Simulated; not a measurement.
Species: Pu59+. Configuration: [Ar] 3d10 4s2 4p5. All-electron calculation, Dirac Kohn-Sham, relativistic LDA (MacDonald-Vosko exchange, VWN5 correlation), spin-unpolarised, spherical densities, finite nucleus; open shells fill j = l - 1/2 first; Fermi nuclear charge, rms radius 5.8948 fm. Program: a radial shooting solver on a logarithmic mesh with Libxc functionals.

Unscreened Slater integrals over Kohn-Sham orbitals (eV). Large and small components are both included.

integral,value
"F0(4p3/2,4p3/2)",81.023
"F2(4p3/2,4p3/2)",41.627
"F0(4p3/2,4p1/2)",84.404
"G2(4p3/2,4p1/2)",40.771
"F0(4p3/2,4s1/2)",83.621
"G1(4p3/2,4s1/2)",54.598
"F0(4p3/2,3d5/2)",102.61
"F2(4p3/2,3d5/2)",30.190
"G1(4p3/2,3d5/2)",9.5987
"G3(4p3/2,3d5/2)",9.8171
"F0(4p1/2,4p1/2)",88.538
"F0(4p1/2,4s1/2)",87.535
"G1(4p1/2,4s1/2)",57.486
"F0(4p1/2,3d5/2)",110.16
"G3(4p1/2,3d5/2)",11.278
"F0(4s1/2,4s1/2)",86.664
"F0(4s1/2,3d5/2)",107.88
"G2(4s1/2,3d5/2)",10.700
"F0(3d5/2,3d5/2)",184.30
"F2(3d5/2,3d5/2)",94.858
"F4(3d5/2,3d5/2)",61.258

Time and hardware: the run behind this took 0.11 s on one thread (processor not recorded).
